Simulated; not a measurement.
Results of a calculation; reference values are marked as such.
P III, configuration [Ne] 3s2 3p1. Level of theory: scalar-relativistic Kohn-Sham, exchange-only LDA, spin-unpolarised, spherical densities, finite nucleus; Fermi nuclear charge, rms radius 3.1889 fm (a radial shooting solver on a logarithmic mesh with Libxc functionals).

Unscreened Slater integrals over Kohn-Sham orbitals (cm^-1).

integral    value
F0(3p,3p)   99731
F2(3p,3p)   50725
F0(3p,3s)  105680
G1(3p,3s)   70119
F0(3p,2p)  135600
F2(3p,2p)   22997
G0(3p,2p)  9526.7
G2(3p,2p)  9375.0
F0(3p,2s)  134160
G1(3p,2s)  7352.6
F0(3s,3s)  112910
F0(3s,2p)  149960
G1(3s,2p)   11414
F0(3s,2s)  148760
G0(3s,2s)  9100.6
F0(2p,2p)  415520
F2(2p,2p)  191180
F0(2p,2s)  395020
G1(2p,2s)  234530
F0(2s,2s)  381590

Derived for the open shells (J is the average intra-shell exchange parameter used in DFT+U). 3p: J = F2/5 = 10150 cm^-1.

Time and hardware: the calculation behind this took 0.05 s on one thread of Arm Neoverse V2. The host was shared with other jobs.
